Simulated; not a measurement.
A set of 12 reactions (hydrogenolysis), with CCSD(T)/CBS values in kJ/mol:

```tsv
reaction	ΔE
`C[C@H]1C[C@@H]1Cl` + H₂ → `CC1CC1` + HCl	-78.8
`C=CCCCCCCCC` + H₂ → `C=CCC` + `CCCCCC`	-56.7
`CO[SiH](C)C#N` + H₂ → `CO[SiH2]C` + `C#N`	38.2
`C=CCCCCCCCC` + H₂ → `C=CCCCCCC` + `CC`	-58.8
`SC[O][ZnH]` + H₂ → `C[O][ZnH]` + H₂S	-28.1
`N[CH](F)[InH2]` + H₂ → `NCF` + `[InH3]`	-55.1
`O[Si](O)(F)S` + H₂ → `O[SiH](F)S` + H₂O	91.2
`C[SiH](C)[AlH][OH]` + H₂ → `C[SiH2][AlH][OH]` + CH₄	-31.6
`C[O][AlH][N](C)C` + H₂ → `C[O][AlH2]` + `CNC`	72.8
`O=C(O)c1ccc2ccccc2c1` + H₂ → `O=CO` + `c1ccc2ccccc2c1`	-17.0
`N[Si](N)(O)[SiH3]` + H₂ → `N[SiH](O)[SiH3]` + NH₃	52.1
`[SiH3][SiH]1OC1(Cl)Cl` + H₂ → `ClC1(Cl)O[SiH2]1` + SiH₄	-11.8
```

Computed with an electronic-structure code on PBE0-D4/def2-TZVP structures; ΔE is electronic, products minus reactants. CCSD(T)/CBS is the MP2 limit (def2-TZVPP, def2-QZVPP) plus CCSD(T) − MP2 in def2-TZVPP, frozen cores. This one scheme is used for every species. DFT in def2-TZVPP. Elements past krypton have def2 core potentials. For In outer-core shells are correlated without core-valence functions, which leaves a few kJ/mol of doubt a bond. Scalar relativity is left out up to krypton. One conformer a species, not always the lowest. Close contacts that the SMILES don't draw, and that count in the energies: Zn···S 2.78 Å in `SC[O][ZnH]`.

Give the mean, mean absolute and largest difference (level minus CCSD(T)/CBS, kJ/mol) for: PBE-D4, r2SCAN-D4, PBE0-D4, ωB97X-V, PBE0, HF/def2-TZVPP, MP2/def2-TZVPP, SCS-MP2/def2-TZVPP, CCSD/def2-TZVPP, HF/def2-QZVPP, SCS-MP2/def2-QZVPP, HF/CBS(def2), MP2/CBS(def2), CCSD/CBS(def2). (Estimate.)

The program gave:
```json
{"level": "PBE-D4", "mean": "2.6", "mean absolute": "4.8", "largest": "15.1"}
{"level": "r2SCAN-D4", "mean": "3.0", "mean absolute": "4.4", "largest": "7.8"}
{"level": "PBE0-D4", "mean": "-1.3", "mean absolute": "3.7", "largest": "7.9"}
{"level": "ωB97X-V", "mean": "-2.6", "mean absolute": "3.1", "largest": "-8.0"}
{"level": "PBE0", "mean": "-7.3", "mean absolute": "7.5", "largest": "-12.6"}
{"level": "HF/def2-TZVPP", "mean": "-24.6", "mean absolute": "24.6", "largest": "-43.7"}
{"level": "MP2/def2-TZVPP", "mean": "2.9", "mean absolute": "3.7", "largest": "7.5"}
{"level": "SCS-MP2/def2-TZVPP", "mean": "-2.9", "mean absolute": "3.4", "largest": "-11.3"}
{"level": "CCSD/def2-TZVPP", "mean": "-7.3", "mean absolute": "7.3", "largest": "-12.9"}
{"level": "HF/def2-QZVPP", "mean": "-24.6", "mean absolute": "24.6", "largest": "-43.6"}
{"level": "SCS-MP2/def2-QZVPP", "mean": "-1.8", "mean absolute": "2.6", "largest": "-9.0"}
{"level": "HF/CBS(def2)", "mean": "-24.6", "mean absolute": "24.6", "largest": "-43.6"}
{"level": "MP2/CBS(def2)", "mean": "5.0", "mean absolute": "5.0", "largest": "8.2"}
{"level": "CCSD/CBS(def2)", "mean": "-5.2", "mean absolute": "5.2", "largest": "-8.5"}
```

The largest T1 diagnostic in the set is 0.017, for `C[O][ZnH]` (customary mark 0.02).

CCSD(T)/CBS is a level of theory with its own doubt, and the functionals carry their triple-zeta basis error, so these figures describe this set and don't rank the functionals.

Wall-clock times of runs on species here (2 to 30 atoms): PBE-D4/def2-TZVPP single point (36 runs), 0.1 to 13 s each on 2 to 5 threads, plus one NVIDIA H100 GPU for 7 of the runs; r2SCAN-D4/def2-TZVPP single point (36 runs), 0.2 to 14 s each on 2 to 5 threads, plus one NVIDIA H100 GPU for 7 of the runs; wB97X-V/def2-TZVPP single point (36 runs), 0.15 to 13 s each on 2 to 5 threads, plus one NVIDIA H100 GPU for 7 of the runs; MP2/def2-QZVPP single point (23 runs), 3.1 to 38 s each on 2 to 5 threads, plus one NVIDIA H100 GPU for 7 of the runs; PBE0-D4/def2-TZVP relaxation (36 runs), 0.15 to 50 s each on 2 to 5 threads, plus one NVIDIA H100 GPU for 7 of the runs; PBE0-D4/def2-TZVP vibrational analysis (30 runs), 0.15 s to 3.2 min each on 2 to 4 threads, plus one NVIDIA H100 GPU for one of the runs. They ran on various AMD EPYC, Arm Neoverse and Intel Xeon processors (where recorded). Some hosts and some GPUs were shared with other jobs. The program was a development build.
